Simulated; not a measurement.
Results of a calculation; reference values are marked as such.
Species: a nucleus of charge 93.8 with 93 electrons. Configuration: [Rn] 5f4 6d1 7s2.

Level of theory: Dirac Kohn-Sham, PBEsol, spin-unpolarised, spherical densities, finite nucleus; open shells fill j = l - 1/2 first; Fermi nuclear charge, rms radius 5.7436 fm (a radial shooting solver on a logarithmic mesh with Libxc functionals).

Energy parts (hartree):
total: -29499.7561
kinetic: 36453.4390
electron-nucleus: -76404.1088
Hartree: 10939.2766
exchange-correlation: -488.3629

Orbitals (lengths in bohr, moments of r in powers of bohr; r(max) is where P^2 peaks):
\begin{tabular}{lrrrrrr}
orbital & occ. & eigenvalue (hartree) & <r^2> & r(max) & <1/r> & <r> \\ \hline
1s1/2 & 2 & -4454.673 & 0.0002482 & 0.007850 & 126.8 & 0.01327 \\
2s1/2 & 2 & -838.5378 & 0.003643 & 0.04716 & 32.20 & 0.05489 \\
2p1/2 & 2 & -810.1262 & 0.002495 & 0.03345 & 32.19 & 0.04430 \\
2p3/2 & 4 & -655.2879 & 0.003658 & 0.04262 & 23.30 & 0.05477 \\
3s1/2 & 2 & -213.3281 & 0.02357 & 0.1332 & 11.69 & 0.1430 \\
3p1/2 & 2 & -200.1737 & 0.02111 & 0.1231 & 11.61 & 0.1341 \\
3p3/2 & 4 & -164.3200 & 0.02721 & 0.1413 & 9.259 & 0.1529 \\
3d3/2 & 4 & -143.2533 & 0.02036 & 0.1084 & 9.164 & 0.1317 \\
3d5/2 & 6 & -136.0532 & 0.02198 & 0.1132 & 8.699 & 0.1372 \\
4s1/2 & 2 & -55.27345 & 0.1089 & 0.2962 & 5.018 & 0.3103 \\
4p1/2 & 2 & -49.26975 & 0.1082 & 0.2917 & 4.912 & 0.3081 \\
4p3/2 & 4 & -39.82610 & 0.1353 & 0.3268 & 4.102 & 0.3451 \\
4d3/2 & 4 & -30.20745 & 0.1340 & 0.3142 & 3.924 & 0.3410 \\
4d5/2 & 6 & -28.48037 & 0.1425 & 0.3242 & 3.761 & 0.3520 \\
4f5/2 & 6 & -15.82446 & 0.1346 & 0.2743 & 3.502 & 0.3393 \\
4f7/2 & 8 & -15.36669 & 0.1387 & 0.2787 & 3.440 & 0.3447 \\
5s1/2 & 2 & -12.70544 & 0.4617 & 0.6120 & 2.243 & 0.6425 \\
5p1/2 & 2 & -10.32960 & 0.4988 & 0.6281 & 2.132 & 0.6664 \\
5p3/2 & 4 & -8.03240 & 0.6237 & 0.7003 & 1.830 & 0.7454 \\
5d3/2 & 4 & -4.53128 & 0.7799 & 0.7527 & 1.611 & 0.8288 \\
5d5/2 & 6 & -4.18767 & 0.8326 & 0.7760 & 1.549 & 0.8564 \\
6s1/2 & 2 & -2.18417 & 2.195 & 1.291 & 0.9546 & 1.402 \\
6p1/2 & 2 & -1.47691 & 2.722 & 1.401 & 0.8503 & 1.557 \\
6p3/2 & 4 & -1.08580 & 3.600 & 1.592 & 0.7230 & 1.789 \\
5f5/2 & 4 & -0.51052 & 1.993 & 0.9730 & 1.039 & 1.279 \\
5f7/2 & 0 & -0.46849 & 2.111 & 0.9915 & 1.013 & 1.314 \\
7s1/2 & 2 & -0.34433 & 14.15 & 3.160 & 0.3539 & 3.557 \\
6d3/2 & 1 & -0.31520 & 8.247 & 2.133 & 0.4809 & 2.665 \\
6d5/2 & 0 & -0.28797 & 9.133 & 2.236 & 0.4555 & 2.804 \\
\end{tabular}

The highest occupied level is 6d3/2 at -8.577 eV. The configuration is held as typed, so some empty levels lie below it. Summed over all electrons, <r^2> = 86.00 bohr^2, which gives a Langevin (diamagnetic) susceptibility term of -68.1 x 10^-6 cm^3/mol.

Run time: the calculation behind this took 0.32 s (wall time) on one thread (processor not recorded).
